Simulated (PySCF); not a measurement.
Bonds: In1-Cl2 2.337 Å, In1-Cl3 2.325 Å, In1-S4 2.368 Å, S4-C5 1.829 Å. C5 carries H6, H7, H8.

Geometry: PBE0-D3(BJ)/def2-SVP; GIAO shifts from PySCF 2.14, gas phase, scalar relativity only through the core potential, averaged over equivalent atoms.

At PBE0/pcSseg-1 (def2-TZVP on In) (154 basis functions, 14 s wall time on 1 thread of an Arm Neoverse V1, shared host):
| atoms | δ (ppm) |
| --- | --- |
| Cl2/Cl3 | 37.1 |
| S4 | -69.4 |
| C5 | 14.3 |
| H6/H7/H8 | 2.35 |

References, each an isolated molecule treated in the same way: 35Cl (943.27 ppm) vs HCl; CS2 for 33S (495.66 ppm); TMS for 13C (184.41 ppm), 1H (31.27 ppm).

Estimate the result of repeating the calculation with KT2/pcSseg-1 (def2-TZVP on In).

## Answers


```csv
atoms,δ at KT2/pcSseg-1 (def2-TZVP on In),change
Cl2/Cl3,96.7,+59.6
S4,4.6,+74.0
C5,15.6,+1.3
H6/H7/H8,2.45,+0.10
```

Referencing at the same level of theory: 35Cl (σref 942.74) against HCl; 33S (σref 518.69) vs CS2; 13C (σref 183.22), 1H (σref 31.18) vs TMS.

The largest change is at S4 (sulfur bonded to C, In). Cost: 154 basis functions, 20 s wall time on 1 thread of an Arm Neoverse V1, shared host.

In is described by an effective core potential, so it has no shielding of its own here; spin–orbit effects on the atoms bonded to it, which can be large, are absent, and the values of these neighbours are rough. The averaged Cl atoms aren't alike in the static structure (σ from 896 to 916 ppm); the average presumes fast exchange among these sites.
